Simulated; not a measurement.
Values are calculated unless marked as measured or tabulated.
Trend from Hf2+ to Rn2+: ionisation energy by Delta-SCF between NIST ground configurations, and size. Level of theory: scalar-relativistic Kohn-Sham, BLYP, spin-polarised, spherical densities, finite nucleus; open shells are filled with parallel spins first (spin-orbit coupling, left out, can overturn this in heavy ions); Fermi nuclear charge, rms radius of each element as measured or else 0.836 A^(1/3) + 0.57 fm (a radial shooting solver on a logarithmic mesh with Libxc functionals).

| species | configuration | configuration of the ion | IE (eV) | NIST (eV) | kind | -e(HOMO) (eV) | outermost | <r> outermost (bohr) | r at 0.001 e/bohr^3 (bohr) |
|---|---|---|---|---|---|---|---|---|---|
| Hf2+ | [Xe] 4f14 5d2 | [Xe] 4f14 5d1 | 22.228 | 22.55 | theory | 17.201 (5d) | 5d | 2.11 | 3.71 |
| Ta2+ | [Xe] 4f14 5d3 | [Xe] 4f14 5d2 | 24.233 | 23 | theory | 18.968 (5d) | 5d | 1.98 | 3.74 |
| W2+ | [Xe] 4f14 5d4 | [Xe] 4f14 5d3 | 26.181 | 26.0 | semi-emp. | 20.682 (5d) | 5d | 1.87 | 3.72 |
| Re2+ | [Xe] 4f14 5d5 | [Xe] 4f14 5d4 | 28.084 | 27 | theory | 22.355 (5d) | 5d | 1.77 | 3.68 |
| Os2+ | [Xe] 4f14 5d6 | [Xe] 4f14 5d5 | 27.019 | 25 | theory | 21.371 (5d) | 5d | 1.73 | 3.66 |
| Ir2+ | [Xe] 4f14 5d7 | [Xe] 4f14 5d6 | 29.110 | 28 | theory | 23.244 (5d) | 5d | 1.64 | 3.62 |
| Pt2+ | [Xe] 4f14 5d8 | [Xe] 4f14 5d7 | 31.186 | 29 | theory | 25.088 (5d) | 5d | 1.57 | 3.58 |
| Au2+ | [Xe] 4f14 5d9 | [Xe] 4f14 5d8 | 33.225 | 30 | theory | 26.895 (5d) | 5d | 1.50 | 3.52 |
| Hg2+ | [Xe] 4f14 5d10 | [Xe] 4f14 5d9 | 35.225 | 34.49 | exp. | 28.666 (5d) | 5d | 1.45 | 3.47 |
| Tl2+ | [Xe] 4f14 5d10 6s1 | [Xe] 4f14 5d10 | 30.446 | 29.852 | exp. | 25.785 (6s) | 6s | 2.28 | 3.62 |
| Pb2+ | [Hg] | [Xe] 4f14 5d10 6s1 | 32.236 | 31.937 | exp. | 27.442 (6s) | 6s | 2.18 | 3.69 |
| Bi2+ | [Hg] 6p1 | [Hg] | 23.588 | 25.571 | exp. | 19.520 (6p) | 6p | 2.62 | 3.93 |
| Po2+ | [Hg] 6p2 | [Hg] 6p1 | 25.957 | 27 | semi-emp. | 21.643 (6p) | 6p | 2.47 | 4.02 |
| At2+ | [Hg] 6p3 | [Hg] 6p2 | 28.233 | 26.58 | semi-emp. | 23.695 (6p) | 6p | 2.35 | 4.02 |
| Rn2+ | [Hg] 6p4 | [Hg] 6p3 | 28.621 | 29 | semi-emp. | 24.087 (6p) | 6p | 2.26 | 4.02 |

Reference values: NIST Atomic Spectra Database (exp. = measured, semi-emp. = semi-empirical, theory = theoretical value adopted there). Open shells are spherical and high-spin; term and fine-structure splittings are not resolved. Spin-orbit splitting is averaged out at the scalar-relativistic level.

Run times: 30 timed runs behind this took 0.4 to 0.57 s of wall time each (median 0.44 s), on one thread (processor not recorded).
